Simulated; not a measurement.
Compare A (`NC1CCCCC1`) with its isomer B (`C1CCCNCC1`).

Gas-phase electronic energies from the program, PBE0-D4/def2-TZVP geometries. CCSD(T)/CBS adds triple-zeta CCSD(T) − MP2 to the extrapolated MP2 energy (def2 sets, frozen cores). DFT in def2-TZVPP. B3LYP here is the variant with VWN-RPA as its local correlation; programs differ in this. Each species was taken in one conformer, which may not be the lowest.

**Question.** Which is lower in electronic energy at CCSD(T)/CBS, and by how much? (Estimate.)

**Answer.** The program gave: A, by 12.4 kcal/mol.

**Question.** Give E(B) − E(A) in kcal/mol with B3LYP, PBE-D4, HF/def2-TZVPP, PBE0-D4, CCSD(T)/def2-TZVPP, BLYP-D4, ωB97M-V. (An estimate is asked.)

**Answer.** Computed: B3LYP 10.4, PBE-D4 11.1, HF/def2-TZVPP 10.9, PBE0-D4 11.6, CCSD(T)/def2-TZVPP 12.3, BLYP-D4 10.2, ωB97M-V 11.9. None reverses the order clearly.

Largest T1 diagnostic: 0.009.

In def2-TZVPP, CCSD(T) changes the Hartree–Fock value by +1.5 kcal/mol (the triples alone add +0.2 kcal/mol) and MP2 changes it by +2.3 kcal/mol. From BLYP to BHLYP (50 % exact exchange), in def2-TZVPP and without D4, E(B) − E(A) moves by +1.0 kcal/mol.

Wall-clock times of runs on species here (20 atoms): PBE0-D4/def2-TZVPP single point (2 runs), 2.3 to 11 s each; PBE0-D4/def2-TZVP relaxation (2 runs), 19 to 21 s each. They ran on one NVIDIA H100 GPU, with 2 threads of AMD EPYC 7R13. The hosts and some GPUs were shared, so the times are rough. The program was a development build.
